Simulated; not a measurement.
The first iterations of a band of BCl2H2N + H2 (8 atoms, charge 0, multiplicity 1).

Level of theory: RKS PBE-D4/6-31G*.

```yaml
movable_images: 7
climbing_image: yes
spring: 5.0 eV/Å²
optimiser: quadratic models (default)
start_path: through a guess of the saddle point
force_threshold: 0.05 eV/Å
iteration_limit: 60
end_points: relaxed
```

First end point:

```xyz
8
Properties=species:S:1:pos:R:3
B 0.100 -0.703 0.158
N 0.018 -0.274 1.487
H -0.856 -0.278 2.009
H 0.830 0.052 2.006
Cl 1.661 -0.675 -0.691
Cl -1.360 -1.266 -0.686
H -0.665 3.166 1.254
H -0.519 2.431 1.194
```

Last end point:

```xyz
8
Properties=species:S:1:pos:R:3
B -0.019 0.445 0.055
N -0.169 0.331 1.683
H -0.293 -0.657 1.952
H 0.673 0.690 2.154
Cl 1.497 -0.552 -0.321
Cl -1.598 -0.277 -0.591
H 0.109 1.615 -0.214
H -0.991 0.859 2.012
```

| iteration | highest image above the first end (eV) | largest band force component (eV/Å) |
| --- | --- | --- |
| 1 | 3.958 | 7.418 |
| 2 | 2.724 | 2.664 |
| 3 | 2.654 | 12.208 |
| 4 | 2.205 | 3.970 |
| 5 | 1.558 | 2.092 |

Q: Does the band converge within its limit, and where does its top end?

A: The forces met the threshold. It ended after 16 iterations with the highest image 1.746 eV above the first end. The profile has 2 maxima (images 4, 6) with wells between them (image 5): this band takes more than one step, which may be the mechanism or a detour left from its start path. Neighbouring images differ by up to 1.7 eV, so the band resolves the path poorly. A vibrational analysis at the climbing image gives one clearly imaginary mode, 1290i cm⁻¹: a first-order saddle point. The orbitals stay closed-shell, which can raise the energy where a bond breaks towards radicals; this wasn't checked here.

Run time: 3.7 min on 1 thread of Intel(R) Xeon(R) Platinum 8488C (Sapphire Rapids), with other jobs on the host, peak memory 0.12 GiB.
